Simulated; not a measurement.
Reaction (cleavage of the P–Si bond): `NC[SiH2]P` + `OCS` → `OCSP` + `NC[SiH3]`

Isolated molecules relaxed with PBE0-D4/def2-TZVP; ΔE leaves out vibrations. CBS: MP2 limit from def2 TZ/QZ plus the TZ coupled-cluster correction, frozen cores. Functionals use def2-TZVPP. B3LYP here is the variant with VWN-RPA as its local correlation; programs differ in this. Each species was taken in one conformer, which may not be the lowest.

Problem. Is it downhill or uphill in electronic energy at CCSD(T)/CBS, and by how much? (An estimate is asked.)

Solution. Computed: Uphill: ΔE = +4.8 kJ/mol.

Problem. What do these levels give: PBE0-D4, B3LYP-D4, ωB97X-V, ωB97M-V, PBE, r2SCAN, B3LYP, HF/def2-TZVPP, CCSD(T)/def2-TZVPP, SCS-MP2/def2-QZVPP, HF/CBS(def2), CCSD/CBS(def2)? (An estimate is asked.)

Solution. The calculation gave: PBE0-D4 5.8, B3LYP-D4 0.4, ωB97X-V 5.0, ωB97M-V 2.9, PBE 2.4, r2SCAN 2.1, B3LYP 0.4, HF/def2-TZVPP 2.4, CCSD(T)/def2-TZVPP 7.1, SCS-MP2/def2-QZVPP 1.9, HF/CBS(def2) 2.0, CCSD/CBS(def2) 6.3 kJ/mol.

Largest T1 diagnostic among the species: 0.013.

From PBE to PBE0 (25 % exact exchange), in def2-TZVPP and without D4, ΔE moves by +3.3 kJ/mol.

Wall-clock times of runs on species here (7 to 12 atoms): PBE0-D4/def2-TZVPP single point (4 runs), 1.2 to 7 s each on 2 to 4 threads; PBE0-D4/def2-TZVP vibrational analysis (3 runs), 35 s to 4.5 min each on 2 threads. They ran on various Arm Neoverse and Intel Xeon processors. The hosts were shared with other jobs. The program was a development build.
